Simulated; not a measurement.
Neutral actinium, 89 electrons, occupied as [Rn] 6d(up 0.875, down 0.125) 7s2 (fractional occupations, a model configuration).

All-electron calculation, scalar-relativistic Kohn-Sham, PBEsol, spin-polarised, spherical densities, finite nucleus; Fermi nuclear charge, rms radius 5.6697 fm. Program: a radial shooting solver on a logarithmic mesh with Libxc functionals.

Energy parts (eV):
total: -698926.04
kinetic: 810354.87
electron-nucleus: -1759518.83
Hartree: 262163.37
exchange-correlation: -11925.45

Orbitals (lengths in bohr, moments of r in powers of bohr; r(max) is where P^2 peaks; r(90%) holds 90 % of the orbital's charge):
| orbital | occ. | eigenvalue (eV) | r(max) | r(90%) | <r> |
|---|---|---|---|---|---|
| 1s up | 1 | -106954.6 | 0.008621 | 0.0265 | 0.01434 |
| 1s down | 1 | -106954.6 | 0.008621 | 0.0265 | 0.01434 |
| 2s up | 1 | -19747.60 | 0.05082 | 0.0939 | 0.06023 |
| 2s down | 1 | -19747.59 | 0.05082 | 0.0939 | 0.06023 |
| 2p up | 3 | -16596.13 | 0.04303 | 0.0909 | 0.05563 |
| 2p down | 3 | -16596.12 | 0.04303 | 0.0909 | 0.05563 |
| 3s up | 1 | -4924.563 | 0.1436 | 0.228 | 0.1553 |
| 3s down | 1 | -4924.560 | 0.1436 | 0.228 | 0.1553 |
| 3p up | 3 | -4041.486 | 0.1455 | 0.238 | 0.1588 |
| 3p down | 3 | -4041.483 | 0.1455 | 0.238 | 0.1588 |
| 3d up | 5 | -3232.991 | 0.1188 | 0.223 | 0.1442 |
| 3d down | 5 | -3232.985 | 0.1188 | 0.223 | 0.1442 |
| 4s up | 1 | -1223.132 | 0.3205 | 0.483 | 0.3379 |
| 4s down | 1 | -1223.126 | 0.3205 | 0.483 | 0.3379 |
| 4p up | 3 | -934.1123 | 0.3409 | 0.524 | 0.3626 |
| 4p down | 3 | -934.1063 | 0.3409 | 0.524 | 0.3626 |
| 4d up | 5 | -629.0787 | 0.3446 | 0.559 | 0.3774 |
| 4d down | 5 | -629.0716 | 0.3446 | 0.559 | 0.3774 |
| 4f up | 7 | -300.8241 | 0.3019 | 0.590 | 0.3788 |
| 4f down | 7 | -300.8163 | 0.3019 | 0.590 | 0.3788 |
| 5s up | 1 | -262.4263 | 0.6740 | 1.01 | 0.7142 |
| 5s down | 1 | -262.4034 | 0.6740 | 1.01 | 0.7142 |
| 5p up | 3 | -175.0833 | 0.7485 | 1.15 | 0.8046 |
| 5p down | 3 | -175.0620 | 0.7485 | 1.15 | 0.8047 |
| 5d up | 5 | -80.1138 | 0.8571 | 1.40 | 0.9609 |
| 5d down | 5 | -80.0944 | 0.8571 | 1.40 | 0.9608 |
| 6s up | 1 | -40.6262 | 1.462 | 2.28 | 1.601 |
| 6s down | 1 | -40.5201 | 1.461 | 2.27 | 1.598 |
| 6p up | 3 | -20.2389 | 1.751 | 2.86 | 1.979 |
| 6p down | 3 | -20.0235 | 1.747 | 2.85 | 1.972 |
| 6d up | 0.875 | -2.4242 | 2.658 | 5.52 | 3.518 |
| 6d down | 0.125 | -2.0911 | 2.650 | 5.66 | 3.575 |
| 7s up | 1 | -4.1047 | 3.737 | 6.23 | 4.292 |
| 7s down | 1 | -3.8036 | 3.767 | 6.34 | 4.353 |

The highest occupied level is 6d down at -2.091 eV. Spin moment in Bohr magnetons: 0.75. Summed over all electrons, <r^2> = 110.7 bohr^2, which gives a Langevin (diamagnetic) susceptibility term of -87.6 x 10^-6 cm^3/mol. The electron density at the nucleus is 5.302e+06 e/bohr^3 (large components only). The spin density at the nucleus is -0.220 e/bohr^3 (1s 0.011, 2s -0.133, 3s -0.009, 4s 0.096, 5s -0.048, 6s -4.693, 7s 4.555).

Cost: the calculation behind this needed 0.32 s of wall time on one thread (processor not recorded).
